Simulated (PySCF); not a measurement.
Compound: C7H5ClOS.
Atom-mapped SMILES: `[CH2:1]=[CH:2][c:3]1[cH:4][cH:5][s:6][c:7]1[C:8](=[O:9])[Cl:10]`

Cartesian coordinates in Å at the GFN2-xTB level; atoms count from 1:
```xyz
15
C7H5ClOS angstrom
C     -2.4488   -0.6162    0.2599
C     -1.1527   -0.8927    0.1392
C     -0.1054    0.0965    0.0063
C     -0.3009    1.4980   -0.0136
C      0.8560    2.1995   -0.1484
S      2.2361    1.1990   -0.2584
C      1.2490   -0.2197   -0.1196
C      1.8422   -1.5223   -0.1424
O      1.3215   -2.5922   -0.0612
Cl     3.6218   -1.4371   -0.3218
H     -2.8359    0.3886    0.2685
H     -3.1750   -1.4045    0.3545
H     -0.8196   -1.9199    0.1361
H     -1.2641    1.9659    0.0695
H      0.9713    3.2650   -0.1903
```

NICS is the negative of the GIAO shielding at a point without a nucleus: at the ring centre (0) and 1 Å above and below it (1); zz is the component along the ring normal. Level: GIAO PBE0/pcSseg-1 (PySCF, non-relativistic, gas phase) on the GFN2-xTB geometry, one conformer.

Ring bond lengths (Å), with Mayer bond orders in brackets: C3–C4 1.415 (1.29), C4–C5 1.360 (1.56), C5–S6 1.708 (1.19), S6–C7 1.734 (1.15), C7–C3 1.397 (1.34).

Task: Give the NICS values of each ring in ppm.

Result: 
```json
{"ring": "C3–C4–C5–S6–C7", "type": "5-membered ring with S; formal bonds all aromatic", "NICS(0)": "-10.5", "NICS(1), two faces": "-10.0 / -10.0", "NICS(1)zz, two faces": "-21.1 / -21.1", "rms pucker (Å)": "0.00", "centre to ring atoms, mean (Å)": "1.29"}
```

Task: What can be read from them?

Result: 
- C3–C4–C5–S6–C7: mean NICS(1)zz -21.1 ppm, shielded. For a flat ring without four-coordinate atoms the NICS criterion counts such a value as aromatic.

Task: How equal are the bonds by HOMA? HOMA = 1 − mean of α(R − Ropt)² over the ring bonds, with Krygowski's 1993 parameters (CC: Ropt 1.388 Å, α 257.7 Å⁻²; CS: Ropt 1.677 Å, α 94.09 Å⁻²).

Result: 
- C3–C4–C5–S6–C7: HOMA 0.84; the largest term is that of S6–C7, α(R − Ropt)² = 0.30. The geometric and the magnetic index point the same way.

Task: List the ring angles and the Hirshfeld charges of the ring atoms.

Result: 
- C3–C4–C5–S6–C7: C3 110.9° (+0.007 e), C4 113.3° (-0.062 e), C5 113.1° (-0.057 e), S6 90.8° (+0.126 e), C7 112.0° (-0.060 e); sum 540.0° against 540° for a flat convex ring.

Task: What are the shieldings of the ring atoms and their hydrogens in the same run (means over atoms taken as equivalent)?

Result: 
```csv
atoms,environment,σ isotropic (ppm)
C3,substituted aromatic carbon,33.0
C4,aromatic CH carbon,56.4
C5,aromatic CH next to a ring sulfur,40.0
S6,thiophene-type sulfur,241.0
C7,substituted aromatic carbon,47.3
H14,aromatic hydrogen,24.05
H15,aromatic hydrogen,24.23
```

Time and hardware: the PBE0/pcSseg-1 NMR shielding run behind this (15 atoms in its input) needed 1.8 min of wall time on one thread (processor not recorded).
